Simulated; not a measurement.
Values are calculated unless marked as measured or tabulated.
Md33+, 68 electrons, occupied as [Xe] 4f14.

Code: a radial shooting solver on a logarithmic mesh with Libxc functionals. Model: non-relativistic Kohn-Sham, exchange-only B88, spin-polarised, spherical densities, point nucleus; relativity is left out, which matters for an element this heavy.

Energy parts (Ry):
part                    energy
total              -63099.0841
kinetic             63099.0841
electron-nucleus  -144508.5327
Hartree             19236.3200
exchange             -925.9554

Orbitals (lengths in bohr, moments of r in powers of bohr):
| orbital | occ. | eigenvalue (Ry) | <r^4> |
|---|---|---|---|
| 1s | 2 | -9038.178 | 2.249e-07 |
| 2s | 2 | -1658.699 | 0.00003461 |
| 2p | 6 | -1612.277 | 0.00002133 |
| 3s | 2 | -484.4118 | 0.001074 |
| 3p | 6 | -461.2893 | 0.0009215 |
| 3d | 10 | -418.1701 | 0.0005749 |
| 4s | 2 | -178.9395 | 0.01862 |
| 4p | 6 | -167.8728 | 0.01862 |
| 4d | 10 | -147.1952 | 0.01801 |
| 4f | 14 | -118.4080 | 0.01513 |
| 5s | 2 | -87.57986 | 0.2087 |
| 5p | 6 | -82.60568 | 0.2249 |

The highest occupied level is 5p at -1123.9 eV. Virial ratio -V/T = 2.00000. The electron density at the nucleus is 7.463e+05 e/bohr^3. The density falls to 0.001 e/bohr^3 at r = 1.38 bohr. Summed over all electrons, <r^2> = 7.000 bohr^2, which gives a Langevin (diamagnetic) susceptibility term of -5.54 x 10^-6 cm^3/mol.

The calculation behind this took 0.44 s of wall time on one thread (processor not recorded).
